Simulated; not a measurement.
Values are calculated unless marked as measured or tabulated.
Excited configurations of the dubnium ion Db+: one electron is placed in a higher orbital outside [Rn] 5f14 6d2 7s1. The ground configuration is [Rn] 5f14 6d2 7s2. Code: a radial shooting solver on a logarithmic mesh with Libxc functionals. Model: Dirac Kohn-Sham, PBE, spin-unpolarised, spherical densities, finite nucleus; open shells are shared between the two j in proportion to 2j + 1; Fermi nuclear charge, rms radius 5.96 fm (estimated from 0.836 A^(1/3) + 0.57 fm). Excitation = E - E(ground); binding = E(ion) - E, where the ion is the core of charge +2; n* = 2/sqrt(2 binding) in atomic units, and the quantum defect is n - n*. Eigenvalue and <r> are those of j = l + 1/2.

| outer orbital | excitation (eV) | binding (eV) | quantum defect | eigenvalue (eV) | <r> (bohr) |
|---|---|---|---|---|---|
| 6f | 13.285 | 3.667 | 2.148 | -2.506 | 8.099 |
| 7p | 6.595 | 10.357 | 4.708 | -6.999 | 4.207 |
| 7d | 11.796 | 5.157 | 3.751 | -3.726 | 6.889 |
| 7f | 14.426 | 2.526 | 2.358 | -1.875 | 13.79 |

The Delta-SCF ionisation energy is 16.952 eV (NIST Atomic Spectra Database: 14 eV, theoretical). Self-interaction in the functional shifts the binding energies and quantum defects, so they are the method's values and not measured ones. Spin polarisation and multiplet splitting are left out, so open shells lie too high by an amount that depends on their filling. Sharing an open shell by 2j + 1 raises it above the true ground level by a part of the spin-orbit splitting, which enters the differences from NIST.

Beside tabulated values, note that spin-unpolarised runs miss the spin-polarisation part of the exchange energy of open shells.

Run times: 6 timed runs behind this took 0.23 to 0.28 s of wall time each (median 0.25 s), on one thread (processor not recorded).
